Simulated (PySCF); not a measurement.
# Working out the excitation energy of Rn⁺

Rn⁺ [Xe] 4f14 5d10 6s2 6p5 (2P) → Rn⁺ [Xe] 4f14 5d10 6s2 6p4 6d1 (high-spin determinant). Computed with PySCF 2.14 in aug-cc-pwCVDZ-PP with ECP60MDF (6s5p4d1f, 48 functions), with scalar relativity through the core potential. Frozen: 5s2 5p6 5d10. Energies in hartree (1 hartree = 27.21139 eV):

| part | Rn⁺ (lower) | Rn⁺ (upper) |
| --- | --- | --- |
| UHF | -287.139259 | -286.725057 |
| CCSD correlation | -0.089619 | -0.074218 |
| (T) | -0.001223 | -0.003370 |

**Question.** What does Hartree-Fock give?

**Answer.** (-286.725057) − (-287.139259) = 0.414202 hartree = 11.271 eV.

**Question.** What do CCSD and CCSD(T) give?

**Answer.** The CCSD correlation energies differ by 0.015401 hartree = 0.419 eV and the triples by -0.002147 hartree = -0.058 eV, so CCSD gives 11.690 eV and CCSD(T) 11.632 eV.

One determinant can mix LS terms or lose the atom's symmetry, so its energy needn't be that of a pure term.

A double-zeta basis recovers only part of the correlation energy.

The coupled-cluster amplitudes are large, so a single reference is strained.
